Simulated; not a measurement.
Problem. The mean radii <r> (bohr) of the occupied orbitals of an atom or ion are listed with their occupations. Calculated with a radial shooting solver on a logarithmic mesh with Libxc functionals: Dirac Kohn-Sham, PBE, spin-unpolarised, spherical densities, point nucleus.

orbital     occ.      <r>
1s1/2          2  0.01364
2s1/2          2  0.05649
2p1/2          2  0.04576
2p3/2          4  0.05599
3s1/2          2   0.1471
3p1/2          2   0.1382
3p3/2          4   0.1566
3d3/2          4   0.1351
3d5/2          6   0.1405
4s1/2          2   0.3199
4p1/2          2   0.3183
4p3/2          4   0.3548
4d3/2          4   0.3517
4d5/2          6   0.3626
4f5/2          6   0.3521
4f7/2          8   0.3575
5s1/2          2   0.6676
5p1/2          2   0.6949
5p3/2          4   0.7740
5d3/2          4   0.8679
5d5/2          6   0.8961
6s1/2          2    1.476
6p1/2          2    1.655
6p3/2          4    1.900
7s1/2          1    4.157
5f5/2    1.28571    1.494
6d3/2        0.8    3.288
5f7/2    1.71429    1.558
6d5/2        1.2    3.558

Name the element and its charge. Open shells, if any, are shared by 2j + 1.

Solution. Z = 92, uranium, charge 0: U in [Rn] 5f3 6d2 7s1. The 1s radius gives Z: for a bare nucleus <r> = (2 gamma + 1)/(2Z) with gamma = sqrt(1 - (Z/c)^2), 0.01349 bohr for Z = 92, and screening makes it slightly larger (0.01364 here). The occupations add up to 92, and the charge is Z minus that.

Run time: the run behind this needed 0.19 s of wall time on one thread (processor not recorded).
